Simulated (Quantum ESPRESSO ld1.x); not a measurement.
Fm LXXXIII, configuration [Ar]. Calculated with ld1.x of Quantum ESPRESSO 7.5: Dirac Kohn-Sham, PBEsol, spin-unpolarised, spherical densities, point nucleus.

Normalised radial functions P(r) = r R(r) (large component), r in bohr:

r,2p1/2
0.0006229,0.2176
0.000773,0.2578
0.0009518,0.3047
0.001181,0.3640
0.001466,0.4370
0.00182,0.5274
0.002258,0.6397
0.00278,0.7741
0.003451,0.9475
0.004283,1.1632
0.005315,1.4296
0.006597,1.7542
0.008122,2.1263
0.01008,2.5729
0.01251,3.0676
0.01553,3.5799
0.01912,4.0400
0.02373,4.4083
0.02945,4.5725
0.03655,4.4449
0.04536,3.9801
0.05585,3.2470
0.06931,2.3174
0.08602,1.4107
0.1068,0.7048
0.1325,0.2754
0.1631,0.0836
0.2025,0.0168
0.2513,0.0021
0.3119,0.0001
0.3871,0.0000

2p1/2: eigenvalue -34092 eV, 0 radial nodes, <r> = 0.0392 bohr, 90 % of the charge inside 0.0671 bohr.

Time and hardware: the calculation behind this took 0.6 s of wall time on one thread (processor not recorded).
